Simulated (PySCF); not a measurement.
## Computed structure and properties of Ra(ox)

System: Ra(ox) (singlet); start: template (C2v). Method: PySCF 2.14.0, RKS PBE0, Ra CRENBL with ECP78, O def2-SVP, C def2-SVP; non-relativistic Hamiltonian with scalar-relativistic core potentials where named; density fitting; no spin-orbit coupling.

Input of the relaxation:

```python
mol = gto.M(atom='''
Ra     0.00000     0.00000    -1.01702
O      1.33000    -0.00000     1.48098
O     -1.33000     0.00000     1.48098
C      0.78000    -0.00000     2.63098
C     -0.78000     0.00000     2.63098
O      1.35000    -0.00000     3.73098
O     -1.35000     0.00000     3.73098''',
    basis={'Ra': 'CRENBL', 'O': 'def2-SVP', 'C': 'def2-SVP'},
    ecp={'Ra': 'CRENBL'},
    charge=0, spin=0)
mf = dft.RKS(mol, xc='PBE0')
mf.grids.atom_grid = (50, 194)
mf = mf.density_fit()  # fitting sets: Ra AutoAux, O def2-universal-JKFIT, C def2-universal-JKFIT
mf.conv_tol = 1e-08; mf.max_cycle = 55
mf.kernel(dm0)  # dm0: converged density of the start geometry
# quasi-Newton relaxation in Cartesian coordinates to a largest gradient under 0.00045 Eh/bohr, steps kept in the point group
```

Run from Python with OMP_NUM_THREADS=2; the lines above give its settings. Where DIIS fails, smearing, a level shift and second-order steps follow.
It took 37 s on 2 threads of Arm Neoverse V1 (shared host), from the converged density of the start.

Course of the relaxation:

```json
{"step": "0", "energy above end (eV)": "1.5330", "largest force component within the symmetry (eV/Å)": "4.222"}
{"step": "1", "energy above end (eV)": "0.8723", "largest force component within the symmetry (eV/Å)": "3.938"}
{"step": "2", "energy above end (eV)": "0.1024", "largest force component within the symmetry (eV/Å)": "2.272"}
{"step": "3", "energy above end (eV)": "0.0187", "largest force component within the symmetry (eV/Å)": "1.110"}
{"step": "4", "energy above end (eV)": "0.0034", "largest force component within the symmetry (eV/Å)": "0.337"}
{"step": "5", "energy above end (eV)": "0.0002", "largest force component within the symmetry (eV/Å)": "0.045"}
{"step": "6", "energy above end (eV)": "0.0001", "largest force component within the symmetry (eV/Å)": "0.025"}
{"step": "7", "energy above end (eV)": "0.0000", "largest force component within the symmetry (eV/Å)": "0.007"}
```

Relaxed geometry (C2v):

```xyz
7

Ra    0.0000    0.0000   -0.5947
O     1.3276    0.0000    1.3959
O    -1.3276    0.0000    1.3959
C     0.7932    0.0000    2.5967
C    -0.7932    0.0000    2.5967
O     1.3942    0.0000    3.6392
O    -1.3942    0.0000    3.6392
```

| contact | Å |
| --- | --- |
| Ra1–O2 (ox) | 2.393 |

On the finer grid (75, 302):

- HOMO: -5.61 eV
- LUMO: -2.36 eV
- Dipole about the centre of mass: 16.38 D
- Set of Mulliken populations of Ra1 outside the core potential: s 2.13, p 6.08, d 0.56
- D3(BJ) dispersion energy (not in the energies): -0.147 eV

| atom | Mulliken (e) | Löwdin (e) | spin (e) |
| --- | --- | --- | --- |
| Ra1 | 1.23 | 1.02 | 0.00 |
| O2 | -0.57 | -0.36 | 0.00 |
| O3 | -0.57 | -0.36 | 0.00 |
| C4 | 0.19 | 0.02 | 0.00 |
| C5 | 0.19 | 0.02 | 0.00 |
| O6 | -0.24 | -0.17 | 0.00 |
| O7 | -0.24 | -0.17 | 0.00 |

On the grid (50, 194), as all that follows. Harmonic modes: a minimum within the noise of the softest modes; lowest 45 cm⁻¹ (negative: unstable), highest 1877 cm⁻¹, zero-point energy 0.704 eV.

Rigid scan of ox along the line from its metal:

distance to the donors' midpoint (Å), energy (eV) and a bar:
```
     1.69      1.080 ###########################
     1.79      0.438 ###########
     1.89      0.100 ##
     1.99      0.000 
     2.09      0.083 ##
     2.19      0.303 #######
     2.29      0.621 ###############
     2.44      1.216 ##############################
```

One start shape was tried, so this needn't be the lowest isomer.
